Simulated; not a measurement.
Reactions of CH6BClSi, SMILES `B[SiH](C)Cl`.

Isolated molecules relaxed with PBE0-D4/def2-TZVP; ΔE leaves out vibrations. CBS: MP2 limit from def2 TZ/QZ plus the TZ coupled-cluster correction, frozen cores. This one scheme is used for every species. DFT in def2-TZVPP. B3LYP here is the variant with VWN-RPA as its local correlation; programs differ in this. For Br outer-core shells are correlated without core-valence functions, which leaves a few kJ/mol of doubt a bond. Scalar relativity is left out up to krypton. One conformer a species, not always the lowest.

```tsv
reaction	CCSD(T)/CBS(def2) (kcal/mol)
`B[SiH](C)Cl` + `N=C(Cl)BN` → `B[SiH](Cl)BN` + `CC(=N)Cl`	10.2
`B[SiH](C)Cl` + `BS` → `BS[SiH](C)Cl` + BH₃	-18.7
`B[SiH](C)Cl` → BH₃ + `C[Si]Cl`	?
`B[SiH](C)Cl` → `BC([SiH3])Cl`	32.0
`B[SiH](C)Cl` + H–F → `B[SiH](F)Cl` + CH₄	-33.0
`B[SiH](C)Cl` + CH₃OH → `B[SiH](C)CO` + HCl	?
`B[SiH](C)Cl` + `C#C[SiH2]O` → `BO[SiH2]C#C` + `C[SiH2]Cl`	?
`B[SiH](C)Cl` → `BCl` + `C[SiH]`	51.4
`B[SiH](C)Cl` + `[AlH2][O]C=S` → `C[SiH](Cl)OC=S` + `[BH2][AlH2]`	11.5
`B[SiH](C)Cl` + `C=N[SiH](O)Br` → `B[SiH](C)N=C` + `O[SiH](Cl)Br`	2.8
```

(1) Fill in the missing values. (Best estimate.)

Largest T1 diagnostic: 0.018, for `[AlH2][O]C=S`.

Results:

(1) The program gave: `B[SiH](C)Cl` → BH₃ + `C[Si]Cl`: +40.9 kcal/mol; `B[SiH](C)Cl` + CH₃OH → `B[SiH](C)CO` + HCl: +28.6 kcal/mol; `B[SiH](C)Cl` + `C#C[SiH2]O` → `BO[SiH2]C#C` + `C[SiH2]Cl`: -38.7 kcal/mol.

Wall times of runs on species here (2 to 14 atoms): PBE0-D4/def2-TZVPP single point (26 runs), 0.15 to 7.5 s each; PBE0-D4/def2-TZVP relaxation (26 runs), 0.65 to 86 s each; CCSD(T)/def2-TZVPP single point (26 runs), 0.25 s to 4 min each; PBE0-D4/def2-TZVP vibrational analysis (23 runs), 1.2 s to 5.3 min each. They ran on 2 to 4 threads of various AMD EPYC, Arm Neoverse and Intel Xeon processors (where recorded). Some hosts were shared, and the program was a development build.
